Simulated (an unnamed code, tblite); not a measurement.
Removing and adding an electron: C12H42O20Sn12²⁺ (started as a model of: [(RSn)12O14(OH)6]2+, R = Me). Charge 2, multiplicity 1. Geometry: PBE-D4/def2-SVP. The unnamed code, gas phase; energy differences of separate SCF runs; the oxidised species was run as a doublet alone; the reduced species was run as a doublet alone.

```xyz
86

Sn   -1.206    2.584    2.020
Sn    2.165    2.100    1.780
Sn    0.243   -0.135    3.486
Sn    2.908    0.861   -1.254
Sn   -0.283   -2.848    1.578
Sn   -2.675    1.656   -0.853
Sn   -2.886   -0.868    1.244
Sn    0.303    2.846   -1.579
Sn    2.699   -1.656    0.861
Sn    1.234   -2.581   -2.019
Sn   -2.140   -2.109   -1.785
Sn   -0.210    0.131   -3.488
O     0.288    1.091    1.745
O    -2.671    1.208    1.238
O    -1.163    2.969   -0.099
O     1.938    2.533   -0.320
O     3.061    0.399    0.826
O    -1.347   -1.288    2.587
O     1.288   -1.661    2.395
O     1.356    1.286   -2.580
O     2.687   -1.213   -1.228
O    -1.915   -2.534    0.316
O     1.186   -2.974    0.101
O    -3.046   -0.398   -0.836
O    -1.280    1.660   -2.402
O    -0.268   -1.093   -1.745
O     0.686    3.599    2.336
O    -1.088    1.530    3.915
O     2.120    0.962    3.643
O    -0.663   -3.602   -2.337
O     1.252   -1.439   -3.879
O    -1.994   -1.093   -3.698
C    -2.520    4.171    2.634
C     3.925    3.262    2.193
C     0.243   -1.025    5.443
C     4.796    1.418   -2.087
C    -0.475   -4.714    2.607
C    -4.435    2.735   -1.412
C    -4.780   -1.431    2.062
C     0.489    4.711   -2.609
C     4.459   -2.728    1.432
C     2.530   -4.178   -2.643
C    -3.913   -3.257   -2.185
C    -0.232    1.023   -5.443
H     0.814    4.562    2.245
H    -1.796    1.519    4.587
H     2.376    1.383    4.486
H    -0.794   -4.564   -2.246
H     1.259   -1.901   -4.740
H    -2.755   -0.876   -4.270
H    -2.143    4.611    3.575
H    -2.543    4.932    1.833
H    -3.531    3.748    2.784
H     4.773    2.566    2.332
H     4.111    3.927    1.330
H     3.766    3.862    3.109
H    -0.710   -1.569    5.576
H     1.097   -1.724    5.500
H     0.342   -0.234    6.210
H     5.597    0.942   -1.492
H     4.831    1.069   -3.135
H     4.885    2.519   -2.043
H    -1.498   -5.100    2.448
H     0.272   -5.417    2.197
H    -0.291   -4.541    3.683
H    -4.147    3.558   -2.090
H    -5.127    2.038   -1.920
H    -4.904    3.135   -0.494
H    -5.577   -0.936    1.479
H    -4.875   -2.530    1.992
H    -4.819   -1.111    3.120
H     1.503    5.112   -2.429
H     0.332    4.532   -3.689
H    -0.277    5.405   -2.219
H     4.158   -3.620    2.011
H     4.999   -3.024    0.514
H     5.086   -2.059    2.049
H     2.123   -4.651   -3.556
H     3.529   -3.750   -2.844
H     2.588   -4.918   -1.823
H    -4.763   -2.560   -2.302
H    -3.763   -3.842   -3.111
H    -4.091   -3.930   -1.327
H     0.763    1.469   -5.627
H    -0.452    0.250   -6.202
H    -1.013    1.806   -5.458
```

In the def2 sets Sn takes a core potential; there is no spin–orbit coupling. The xTB rows come from tblite. Single mean-field runs in def2-SVP are fitted with def2-universal-jkfit.

| level | −HOMO (eV) | vertical IE (eV) | −LUMO (eV) | vertical EA (eV) | HOMO–LUMO gap (eV) | IE − EA (eV) |
| --- | --- | --- | --- | --- | --- | --- |
| GFN1-xTB | 16.30 | 17.61 | 13.55 | 12.27 | 2.74 | 5.34 |
| GFN2-xTB | 15.68 | 16.99 | 13.36 | 12.06 | 2.32 | 4.93 |
| PBE-D4/def2-SVP | 10.98 | – | 7.44 | 6.15 | 3.54 | – |
| PBE0-D4/def2-SVP | 12.29 | 13.30 | 6.69 | 5.81 | 5.59 | 7.49 |
| ωB97M-V/def2-SVP | 14.44 | 14.16 | 4.93 | 5.21 | 9.51 | 8.94 |

Run but left out: PBE-D4/def2-SVP (charge +3 doublet: an occupied level 0.14 eV above an empty one).   Raw xTB energy differences between charge states are shifted by several eV; the methods need an empirical correction for them.

Wall time of the runs with 86 atoms in the input: PBE-D4/def2-SVP single point in the unnamed code (2 runs), 7.5 to 8.5 s each on one NVIDIA H100 GPU, with 11 threads; PBE0-D4/def2-SVP single point in the unnamed code (3 runs), 8.5 to 55 s each on one NVIDIA H100 GPU, with 11 threads; wB97M-V/def2-SVP single point in the unnamed code (3 runs), 26 to 69 s each on one NVIDIA H100 GPU, with 11 threads. They ran on 11 threads of AMD EPYC 7R13, plus one NVIDIA H100 GPU. The hosts were shared, so the times are rough. The unnamed code was a development build.
